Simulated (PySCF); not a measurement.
**Substituent effects on heavy-element NMR**

GIAO PBE0/pcSseg-1 with x2c-TZVPall-2c (s decontracted) on the heavy atoms, X2C, PBE0-D3(BJ)/def2-SVP geometries, gas phase, PySCF. M is the heaviest atom of each compound, L the lightest kind of atom bonded to it; the spin change is spin–orbit less spin-free X2C; one conformer each, equivalent atoms averaged; a dash stands where the basis or a missing run makes a value unusable.

Known, with spin–orbit coupling:
```csv
compound,M,"σ(M), ppm","δ(M), ppm (reference)",L,"σ(L), ppm","spin change at L, ppm","size of Vzz(M), au","ρ(M) less the first compound's, bohr⁻³"
SnMeBr3,Sn,3621,-274 (SnMe4),C,168.8,+0.9,2.47,–
```

Task: Fill in the table for: SnMe(NCO)3; SnMe(SiH3)3.

Result: 
| compound | M | σ(M), ppm | δ(M), ppm (reference) | L | σ(L), ppm | spin change at L, ppm | size of Vzz(M), au | ρ(M) less the first compound's, bohr⁻³ |
| --- | --- | --- | --- | --- | --- | --- | --- | --- |
| SnMe(NCO)3 | Sn | 3651 | -305 (SnMe4) | C | 187.0 | -2.0 | 2.75 | -6.1 |
| SnMe(SiH3)3 | Sn | 3794 | -448 (SnMe4) | C | 199.7 | +5.5 | 0.21 | +1.3 |

Timing: 6 timed runs behind this (inputs of 8 to 17 atoms) took 2 to 17 min of wall time each (median 5.3 min), on one thread of Arm Neoverse V1 or Arm Neoverse V2. The hosts were shared, so the times are rough.
